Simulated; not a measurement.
Values are calculated unless marked as measured or tabulated.
All-electron atom: Br17+ in [Ar]. Level of theory: Dirac Kohn-Sham, AM05, spin-unpolarised, spherical densities, point nucleus (a radial shooting solver on a logarithmic mesh with Libxc functionals).

Normalised radial functions P(r) = r R(r) (large component), r in bohr:

r	1s1/2	3p1/2	3p3/2
0.003129	1.2281	0.0087	0.0056
0.003914	1.4838	0.0125	0.0086
0.004897	1.7804	0.0180	0.0132
0.006127	2.1180	0.0262	0.0201
0.007665	2.4927	0.0381	0.0306
0.009513	2.8799	0.0547	0.0454
0.0119	3.2908	0.0794	0.0679
0.01489	3.6829	0.1146	0.1006
0.01863	4.0164	0.1637	0.1469
0.0233	4.2407	0.2308	0.2110
0.02892	4.3019	0.3160	0.2934
0.03618	4.1574	0.4273	0.4024
0.04527	3.7762	0.5595	0.5340
0.05664	3.1752	0.7025	0.6787
0.07085	2.4256	0.8336	0.8151
0.08794	1.6717	0.9131	0.9041
0.11	0.9831	0.8959	0.9015
0.1376	0.4816	0.7217	0.7450
0.1722	0.1880	0.3536	0.3943
0.2154	0.0553	-0.1918	-0.1398
0.2695	0.0114	-0.8163	-0.7647
0.3345	0.0017	-1.3313	-1.2933
0.4185	0.0001	-1.5926	-1.5783
0.5236	0.0000	-1.4829	-1.4922
0.655	0.0000	-1.0799	-1.1020
0.8195	0.0000	-0.5991	-0.6202
1.017	0.0000	-0.2514	-0.2641
1.272	0.0000	-0.0701	-0.0750
1.592	0.0000	-0.0122	-0.0134

1s1/2: eigenvalue -13917.0 eV, 0 radial nodes, <r> = 0.0428 bohr, 90 % of the charge inside 0.0765 bohr. 3p1/2: eigenvalue -703.70 eV, 1 radial node at r = 0.200 bohr, <r> = 0.479 bohr, 90 % of the charge inside 0.713 bohr. 3p3/2: eigenvalue -694.07 eV, 1 radial node at r = 0.204 bohr, <r> = 0.486 bohr, 90 % of the charge inside 0.722 bohr.

Time and hardware: the calculation behind this took 0.12 s on one thread (processor not recorded).
